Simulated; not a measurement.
Reactions of C$_{2}$H$_{3}$NOSe (`[SeH]C1=NCO1`).

Gas-phase electronic energies from the program, PBE0-D4/def2-TZVP geometries. CCSD(T)/CBS adds triple-zeta CCSD(T) − MP2 to the extrapolated MP2 energy (def2 sets, frozen cores). This one scheme is used for every species. def2 core potentials past Kr. For Ge, In, Se outer-core shells are correlated without core-valence functions, which leaves a few kJ/mol of doubt a bond. Scalar relativity is left out up to krypton. Each species was taken in one conformer, which may not be the lowest.

Order these by ΔE at CCSD(T)/CBS, lowest first. (Best estimate.)
A. `[SeH]C1=NCO1` + `[F][InH2]` → `[F][InH][SeH]` + `C1=NCO1`
B. `[SeH]C1=NCO1` + H₂ → `C1=NCO1` + H₂Se
C. `[SeH]C1=NCO1` + `B[CH2][GeH3]` → `B[CH2][GeH2][SeH]` + `C1=NCO1`

A (-1.56 eV), C (-0.98 eV), B (-0.54 eV).

Largest T1 diagnostic: 0.016, for `[F][InH2]`.

Wall times of runs on species here: PBE0-D4/def2-TZVP vibrational analysis (7 runs), 0.15 s to 3.4 min each. They ran on 2 to 4 threads of various AMD EPYC and Arm Neoverse processors (where recorded). Some shared hosts; development build.
